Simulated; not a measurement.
A set of 12 reactions (atomization), with CCSD(T)/CBS values in kJ/mol:

```json
{"reaction": "`FC(Cl)Cl` → C• + 2 Cl• + F• + H•", "ΔE": "1585.4"}
{"reaction": "`C=C[SiH](F)F` → 2 C• + 2 F• + 4 H• + Si•", "ΔE": "3757.7"}
{"reaction": "`N=C[CH2][SnH3]` → 2 C• + 7 H• + N• + Sn•", "ΔE": "3707.7"}
{"reaction": "`CNC[AsH2]` → As• + 2 C• + 8 H• + N•", "ΔE": "4056.5"}
{"reaction": "`[OH][Sn]([OH])([F])[Br]` → Br• + F• + 2 H• + 2 O• + Sn•", "ΔE": "2352.1"}
{"reaction": "`FC(Br)(Br)Br` → 3 Br• + C• + F•", "ΔE": "1325.5"}
{"reaction": "`[BH3-][P+](C)(C)C` → B• + 3 C• + 12 H• + P•", "ΔE": "6104.3"}
{"reaction": "`[NH2][GeH2][SiH](N)O` → Ge• + 8 H• + 2 N• + O• + Si•", "ΔE": "4325.7"}
{"reaction": "`S[SiH]Cl`• → Cl• + 2 H• + S• + Si•", "ΔE": "1371.6"}
{"reaction": "`FC1NC[SiH2]S1` → 2 C• + F• + 6 H• + N• + S• + Si•", "ΔE": "4382.9"}
{"reaction": "`[InH2][CH2]N1[SiH2][SiH2]1` → C• + 8 H• + In• + N• + 2 Si•", "ΔE": "3884.3"}
{"reaction": "`BC(=O)C=S` → B• + 2 C• + 3 H• + O• + S•", "ΔE": "3128.1"}
```

Computed with an electronic-structure code on PBE0-D4/def2-TZVP structures; ΔE is electronic, products minus reactants. CCSD(T)/CBS is the MP2 limit (def2-TZVPP, def2-QZVPP) plus CCSD(T) − MP2 in def2-TZVPP, frozen cores. This one scheme is used for every species, atoms too. Functionals use def2-TZVPP. No spin–orbit coupling; open shells (•) take unrestricted orbitals. Spin–orbit coupling would lower the free atoms: a little for B, C, Cl, F, O, S, Si; clearly for Br, Ge; strongly for In, Sn. Elements past krypton have def2 core potentials. Bonds to As, Br, Ge, In, Sn are less sure, by a few kJ/mol each and by 10 to 20 or more in all where they break to atoms, as the def2 sets lack core-valence functions. Scalar relativity is left out up to krypton. One conformer a species, not always the lowest. Close contacts that the SMILES don't draw, and that count in the energies: O···B 1.72 Å in `BC(=O)C=S`.

(1) Give the mean, mean absolute and largest difference (level minus CCSD(T)/CBS, kJ/mol) for: PBE-D4, r2SCAN-D4, PBE0-D4, ωB97X-V, PBE, r2SCAN, PBE0, HF/def2-TZVPP, MP2/def2-TZVPP, SCS-MP2/def2-TZVPP, CCSD/def2-TZVPP, CCSD(T)/def2-TZVPP, HF/def2-QZVPP, SCS-MP2/def2-QZVPP. (Estimate.)

The largest T1 diagnostic in the set is 0.019, for `BC(=O)C=S` (customary mark 0.02).

CCSD(T)/CBS is a level of theory with its own doubt, and the functionals carry their triple-zeta basis error, so these figures describe this set and don't rank the functionals.

Results:

(1) The calculation gave: 
```json
{"level": "PBE-D4", "mean": "68.5", "mean absolute": "68.5", "largest": "169.6"}
{"level": "r2SCAN-D4", "mean": "4.8", "mean absolute": "24.6", "largest": "56.9"}
{"level": "PBE0-D4", "mean": "-3.1", "mean absolute": "33.5", "largest": "-91.5"}
{"level": "ωB97X-V", "mean": "12.1", "mean absolute": "23.8", "largest": "41.6"}
{"level": "PBE", "mean": "45.8", "mean absolute": "51.9", "largest": "153.1"}
{"level": "r2SCAN", "mean": "-0.6", "mean absolute": "24.9", "largest": "52.8"}
{"level": "PBE0", "mean": "-22.3", "mean absolute": "34.1", "largest": "-106.2"}
{"level": "HF/def2-TZVPP", "mean": "-997.4", "mean absolute": "997.4", "largest": "-1454.6"}
{"level": "MP2/def2-TZVPP", "mean": "-45.4", "mean absolute": "57.6", "largest": "-115.0"}
{"level": "SCS-MP2/def2-TZVPP", "mean": "-62.6", "mean absolute": "62.6", "largest": "-100.3"}
{"level": "CCSD/def2-TZVPP", "mean": "-158.1", "mean absolute": "158.1", "largest": "-216.4"}
{"level": "CCSD(T)/def2-TZVPP", "mean": "-99.5", "mean absolute": "99.5", "largest": "-136.1"}
{"level": "HF/def2-QZVPP", "mean": "-991.5", "mean absolute": "991.5", "largest": "-1449.2"}
{"level": "SCS-MP2/def2-QZVPP", "mean": "3.3", "mean absolute": "10.9", "largest": "29.8"}
```

Wall times of runs on species here (5 to 17 atoms): PBE-D4/def2-TZVPP single point (12 runs), 1.4 to 8 s each on 2 to 4 threads, plus one NVIDIA H100 GPU for 4 of the runs; PBE0-D4/def2-TZVPP single point (12 runs), 1.8 to 11 s each on 2 to 4 threads, plus one NVIDIA H100 GPU for 4 of the runs; wB97X-V/def2-TZVPP single point (12 runs), 3.3 to 13 s each on 2 to 4 threads, plus one NVIDIA H100 GPU for 4 of the runs; MP2/def2-QZVPP single point (12 runs), 3.7 to 32 s each on 2 to 4 threads, plus one NVIDIA H100 GPU for 4 of the runs; CCSD(T)/def2-TZVPP single point (12 runs), 6 s to 4.5 min each on 2 to 4 threads, plus one NVIDIA H100 GPU for 4 of the runs; PBE0-D4/def2-TZVP vibrational analysis (7 runs), 36 s to 3.5 min each on 2 to 4 threads, plus one NVIDIA H100 GPU for one of the runs. They ran on various AMD EPYC, Arm Neoverse and Intel Xeon processors (where recorded). Some hosts and some GPUs were shared with other jobs. The program was a development build.
